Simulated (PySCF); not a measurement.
Species: ZnMeEt, C3H8Zn (singlet state).
Cartesian coordinates in Å at the PBE0-D3(BJ)/def2-SVP level; atoms count from 1:
```xyz
12
C3H8Zn angstrom
Zn    -0.262   -0.390    0.709
C     -0.269   -0.420    2.658
H     -0.741    0.487    3.073
H      0.755   -0.471    3.064
H     -0.824   -1.288    3.050
C     -0.249   -0.362   -1.249
C      0.556    0.772   -1.884
H     -1.299   -0.316   -1.594
H      0.126   -1.338   -1.606
H      0.525    0.741   -2.987
H      0.180    1.765   -1.585
H      1.619    0.738   -1.597
```

Theory: PySCF, PBE0-D3(BJ)/def2-SVP geometry optimisation, gas phase.

**Question.** Which atoms are bound to Zn1, and at what distances?

**Answer.** 2 atoms: C2 1.949 Å, C6 1.959 Å. The nearest atom not counted as bound is H8, at 2.53 Å (others tie with it).

**Question.** What is the shape at Zn1?

**Answer.** Linear: angle 179.8°.

**Question.** What are the other bond lengths?

**Answer.** C2–H3, C2–H4, C2–H5 1.103 Å; C6–C7 1.529 Å; C6–H8, C6–H9 1.105 Å; C7–H10, C7–H11, C7–H12 1.103 Å.

**Question.** Give some angles away from the centre.

**Answer.** Zn1–C6–C7 115.4°.

**Question.** What are the rotational constants (commonest isotopes, rigid rotor)?

**Answer.** A = 21223, B = 2203, C = 2073 MHz: a near-prolate asymmetric top.

Point group: near Cs, missed by 0.09 Å at most; the miss may be what the optimiser left on a soft mode. Charge 0, singlet. No frequency check.

Timing: the PBE0-D3(BJ)/def2-SVP geometry optimisation behind this (12 atoms in its input) took 57 s on one thread of Intel Xeon Platinum 8259CL, with a peak memory of 0.46 GiB. The host was shared, so the time is rough.
